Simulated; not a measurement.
Energy profile

The step: C₄H₁₂Si (C[Si](C)(C)C) + CH₃O ([CH3][O]) → C₄H₁₁Si ([CH2][Si]([CH3])([CH3])[CH3]) + CH₄O ([CH3][OH]); bonds formed: H1–O7; bonds broken: H1–C2 (atoms numbered as in the saddle structure below).

```
atom    x (Å)    y (Å)    z (Å)
  H1   1.5587  -0.1246   0.2109
  C2   0.8266  -1.0603  -0.1940
 Si3  -0.8849  -0.3996   0.1785
  C4  -1.1331   1.1821  -0.7923
  C5  -1.0024  -0.0581   2.0137
  C6  -2.1687  -1.6726  -0.3295
  O7   2.3274   0.8326   0.4979
  C8   2.9057   1.2876  -0.6787
  H9   1.0888  -1.1847  -1.2465
 H10   1.1681  -1.9172   0.3892
 H11  -0.3863   1.9271  -0.5044
 H12  -1.0442   1.0087  -1.8685
 H13  -2.1228   1.6078  -0.6044
 H14  -0.2317   0.6549   2.3178
 H15  -1.9771   0.3617   2.2768
 H16  -0.8639  -0.9724   2.5969
 H17  -3.1769  -1.3035  -0.1200
 H18  -2.0350  -2.6099   0.2165
 H19  -2.1080  -1.8936  -1.3981
 H20   2.1693   1.6429  -1.4119
 H21   3.5609   0.5443  -1.1511
 H22   3.5293   2.1469  -0.3987
```

Electronic energies by CCSD(T) at an estimated basis limit (MP2 extrapolated from triple and quadruple zeta, plus CCSD(T) − MP2 in triple zeta), on PBE0-D4/def2-TZVP structures; C₅H₁₅OSi, doublet; no counterpoise correction; spin–orbit coupling, which lowers free halogen atoms and radicals such as OH and SH, is left out. Computed with an electronic-structure code (basis: def2-TZVPP and def2-QZVPP); correlated methods freeze the cores; orbitals are unrestricted. Extrapolation: Hartree–Fock as exp(−7.88 √X), correlation as X^−2.97.

(1) Give the profile in eV, counted from the separated reactants. (To be estimated.)

No T1 diagnostic of these runs exceeds 0.020. ⟨S²⟩ of the unrestricted Hartree–Fock references: 0.76 to 0.79 (a pure state has 0.75).

## Answers

(1) The calculation gives:
```json
{"point": "separated: C₄H₁₂Si (linked as [CH3][Si]([CH3])([CH3])[CH3]; H1, C2, Si3, C4, C5, C6, H9, H10, H11, H12, H13, H14, H15, H16, H17, H18, H19; singlet) + CH₃O (linked as [CH3][O]; O7, C8, H20, H21, H22; doublet)", "eV": "0.000"}
{"point": "start structure", "eV": "-0.095"}
{"point": "saddle", "eV": "0.376"}
{"point": "end structure", "eV": "-0.392"}
{"point": "separated: CH₄O (linked as [CH3][OH]; H1, O7, C8, H20, H21, H22; singlet) + C₄H₁₁Si (linked as [CH2][Si]([CH3])([CH3])[CH3]; C2, Si3, C4, C5, C6, H9, H10, H11, H12, H13, H14, H15, H16, H17, H18, H19; doublet)", "eV": "-0.235"}
```

Radical steps of this kind take place in plasma deposition and etching.

For scale, one of the runs: CCSD(T)/def2-TZVPP, 438 basis functions, launched by `dft run in.yaml --threads 4 --pin off --events-out ev --progress --plain --max-ram 46080MiB --backend cuda --devices 0, --max-vram 37GiB`. Hardware: 4 CPU threads of an AMD EPYC 7R13 and a share of one NVIDIA H100, shared host. Wall time 2.4 min; peak host memory 2.1 GiB.
